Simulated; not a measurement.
Species: the einsteinium ion Es2+. Configuration: [Rn] 5f11 (the NIST ground configuration).

All-electron calculation, scalar-relativistic Kohn-Sham, SCAN, spin-polarised, spherical densities, finite nucleus; open shells are filled with parallel spins first (spin-orbit coupling, left out, can overturn this in heavy ions); meta-GGA in the generalised Kohn-Sham scheme; Fermi nuclear charge, rms radius 5.85 fm (estimated from 0.836 A^(1/3) + 0.57 fm). Program: a radial shooting solver on a logarithmic mesh with Libxc functionals.

Energy parts (Ry):
part                        energy
total                  -67597.7355
kinetic                 82152.0036
electron-nucleus      -173467.7771
Hartree                 24800.5522
exchange-correlation    -1082.5142

Orbitals (lengths in bohr, moments of r in powers of bohr; <r^-3> diverges for s and p1/2):
orbital  occ.  eigenvalue (Ry)  <r^-3>   <1/r>       <r^4>      <r^2>
1s up       1        -10226.96       -   140.8   1.313e-07  0.0002113
1s down     1        -10226.96       -   140.8   1.313e-07  0.0002113
2s up       1        -1971.870       -   33.29  0.00001727   0.003123
2s down     1        -1971.868       -   33.29  0.00001727   0.003123
2p up       3        -1592.265   65380   26.56  0.00001708   0.002916
2p down     3        -1592.263   65380   26.56  0.00001708   0.002916
3s up       1        -511.3459       -   12.18   0.0006065    0.02002
3s down     1        -511.3202       -   12.18   0.0006065    0.02002
3p up       3        -407.4017   16340   10.32   0.0007703    0.02218
3p down     3        -407.3717   16340   10.32   0.0007702    0.02217
3d up       5        -326.9304    1684   9.470   0.0006033    0.01863
3d down     5        -326.9029    1684   9.470   0.0006032    0.01862
4s up       1        -137.0790       -   5.329     0.01179    0.09096
4s down     1        -137.0577       -   5.329     0.01179    0.09096
4p up       3        -103.1341    4468   4.599     0.01703     0.1083
4p down     3        -103.1158    4467   4.598     0.01702     0.1083
4d up       5        -72.33634   426.5   4.146     0.02103     0.1174
4d down     5        -72.31381   426.5   4.146     0.02101     0.1174
4f up       7        -41.09528   97.90   3.804     0.02171     0.1118
4f down     7        -41.05868   97.90   3.804     0.02167     0.1118
5s up       1        -32.22483       -   2.449      0.1953     0.3745
5s down     1        -32.11224       -   2.454      0.1947     0.3738
5p up       3        -21.43356    1132   2.092      0.3271     0.4804
5p down     3        -21.29229    1136   2.095      0.3275     0.4801
5d up       5        -10.93403   91.29   1.760      0.6327     0.6491
5d down     5        -10.78330   91.36   1.760      0.6379     0.6509
5f up       7         -1.45934   10.65   1.185       5.519      1.581
5f down     4         -1.33105   10.42   1.171       6.232      1.650
6s up       1         -5.34937       -   1.030       4.934      1.846
6s down     1         -5.28548       -   1.030       4.943      1.846
6p up       3         -2.92301   161.6  0.7899       13.20      2.964
6p down     3         -2.85169   161.8  0.7881       13.57      2.996

The highest occupied level is 5f down at -18.110 eV. For comparison, the ionisation energy in NIST's Atomic Spectra Database is 22.7 eV (semi-empirical). In exact Kohn-Sham theory the highest level is minus the ionisation energy, but local and semilocal functionals leave it too shallow, through self-interaction and a potential that decays too fast; potentials with the right tail come closer. The density falls to 0.001 e/bohr^3 at r = 3.52 bohr. The electron density at the nucleus is 1.255e+07 e/bohr^3 (large components only). Spin moment in Bohr magnetons: 3. The spin density at the nucleus is -58.89 e/bohr^3 (1s -0.02, 2s -3.35, 3s -15.11, 4s 15.35, 5s -58.63, 6s 2.87).

Cost: the calculation behind this took 0.42 s on one thread (processor not recorded).
